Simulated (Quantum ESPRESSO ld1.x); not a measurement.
Results of a calculation; reference values are marked as such.
All-electron atom: Ra+ in [Rn] 7s1.

Level of theory: Dirac Kohn-Sham, PBE, spin-unpolarised, spherical densities, point nucleus (ld1.x of Quantum ESPRESSO 7.5).

Energy parts (eV):
total: -681647
kinetic: 817726
electron-nucleus: -1744042
Hartree: 256685
exchange-correlation: -12016

Orbitals (lengths in bohr, moments of r in powers of bohr; r(max) is where P^2 peaks; r(90%) holds 90 % of the orbital's charge):
1s1/2: occ. 2; eigenvalue (eV) -104028.912; <r^4> 2.468e-07; r(max) 0.0088; r(90%) 0.0268; <r^2> 0.0002958
2s1/2: occ. 2; eigenvalue (eV) -19102.041; <r^4> 0.00003427; r(max) 0.051; r(90%) 0.0953; <r^2> 0.004392
2p1/2: occ. 2; eigenvalue (eV) -18388.263; <r^4> 0.00001987; r(max) 0.038; r(90%) 0.0829; <r^2> 0.003055
2p3/2: occ. 4; eigenvalue (eV) -15311.580; <r^4> 0.00003509; r(max) 0.046; r(90%) 0.0957; <r^2> 0.004227
3s1/2: occ. 2; eigenvalue (eV) -4741.410; <r^4> 0.001224; r(max) 0.146; r(90%) 0.232; <r^2> 0.02841
3p1/2: occ. 2; eigenvalue (eV) -4418.462; <r^4> 0.001048; r(max) 0.136; r(90%) 0.224; <r^2> 0.02565
3p3/2: occ. 4; eigenvalue (eV) -3718.076; <r^4> 0.001588; r(max) 0.153; r(90%) 0.248; <r^2> 0.03185
3d3/2: occ. 4; eigenvalue (eV) -3200.206; <r^4> 0.001019; r(max) 0.118; r(90%) 0.223; <r^2> 0.02405
3d5/2: occ. 6; eigenvalue (eV) -3055.053; <r^4> 0.001150; r(max) 0.122; r(90%) 0.229; <r^2> 0.02571
4s1/2: occ. 2; eigenvalue (eV) -1167.254; <r^4> 0.02557; r(max) 0.327; r(90%) 0.492; <r^2> 0.1334
4p1/2: occ. 2; eigenvalue (eV) -1023.999; <r^4> 0.02641; r(max) 0.322; r(90%) 0.497; <r^2> 0.1340
4p3/2: occ. 4; eigenvalue (eV) -845.705; <r^4> 0.03882; r(max) 0.357; r(90%) 0.547; <r^2> 0.1628
4d3/2: occ. 4; eigenvalue (eV) -615.667; <r^4> 0.04217; r(max) 0.346; r(90%) 0.561; <r^2> 0.1647
4d5/2: occ. 6; eigenvalue (eV) -582.568; <r^4> 0.04706; r(max) 0.354; r(90%) 0.576; <r^2> 0.1742
4f5/2: occ. 6; eigenvalue (eV) -281.491; <r^4> 0.05619; r(max) 0.307; r(90%) 0.602; <r^2> 0.1749
4f7/2: occ. 8; eigenvalue (eV) -273.262; <r^4> 0.05938; r(max) 0.309; r(90%) 0.610; <r^2> 0.1799
5s1/2: occ. 2; eigenvalue (eV) -247.021; <r^4> 0.5078; r(max) 0.688; r(90%) 1.04; <r^2> 0.5997
5p1/2: occ. 2; eigenvalue (eV) -193.835; <r^4> 0.6334; r(max) 0.717; r(90%) 1.10; <r^2> 0.6631
5p3/2: occ. 4; eigenvalue (eV) -154.744; <r^4> 0.9487; r(max) 0.789; r(90%) 1.21; <r^2> 0.8105
5d3/2: occ. 4; eigenvalue (eV) -77.786; <r^4> 1.847; r(max) 0.868; r(90%) 1.44; <r^2> 1.092
5d5/2: occ. 6; eigenvalue (eV) -72.239; <r^4> 2.099; r(max) 0.896; r(90%) 1.48; <r^2> 1.163
6s1/2: occ. 2; eigenvalue (eV) -40.405; <r^4> 14.32; r(max) 1.52; r(90%) 2.39; <r^2> 3.143
6p1/2: occ. 2; eigenvalue (eV) -26.352; <r^4> 25.39; r(max) 1.69; r(90%) 2.76; <r^2> 4.107
6p3/2: occ. 4; eigenvalue (eV) -20.678; <r^4> 41.91; r(max) 1.90; r(90%) 3.13; <r^2> 5.255
7s1/2: occ. 1; eigenvalue (eV) -7.697; <r^4> 630.4; r(max) 3.84; r(90%) 6.19; <r^2> 20.75

The highest occupied level is 7s1/2 at -7.697 eV. The density falls to 0.001 e/bohr^3 at r = 4.78 bohr.

Run time: the run behind this took 0.93 s of wall time on one thread (processor not recorded).
